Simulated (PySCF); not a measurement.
**Working with the constants of FrSe**

MN15 constants of FrSe, ²Π (doublet), unpaired electrons π ↑ (PySCF, spin-free X2C with a Gaussian nucleus, basis sets Fr cc-pVTZ-X2C, Se cc-pVTZ-DK; masses 223.0197 and 79.9165 u):

- ωe: 121.8 cm⁻¹
- ωexe: 0.252 cm⁻¹
- Be: 0.026895 cm⁻¹
- αe: 8.04e-05 cm⁻¹
- D (centrifugal): 5.24e-09 cm⁻¹
- De to Fr + Se: 2.36 eV

Give the vibrational terms G(v) and spacings up to v = 6.

G(v) = ωe(v+½) − ωexe(v+½)².

```tsv
v	G(v) (cm⁻¹)	G(v) − G(v−1)	Bv (cm⁻¹)
0	60.8		0.02685
1	182.1	121.3	0.02677
2	302.9	120.8	0.02669
3	423.2	120.3	0.02661
4	543.0	119.8	0.02653
5	662.3	119.3	0.02645
6	781.1	118.8	0.02637
```

How well does the Morse estimate ωe²/(4ωexe) reproduce De, and what is D0?

It gives 1.82 eV, 77 % of the computed De. D0 = De − G(0) = 2.36 − 0.01 = 2.35 eV.

These are scalar-relativistic numbers at best; spin–orbit coupling would shift them, the dissociation energy most. The state is the lowest determinant that a PBE0 search found; another state may lie lower at other levels.
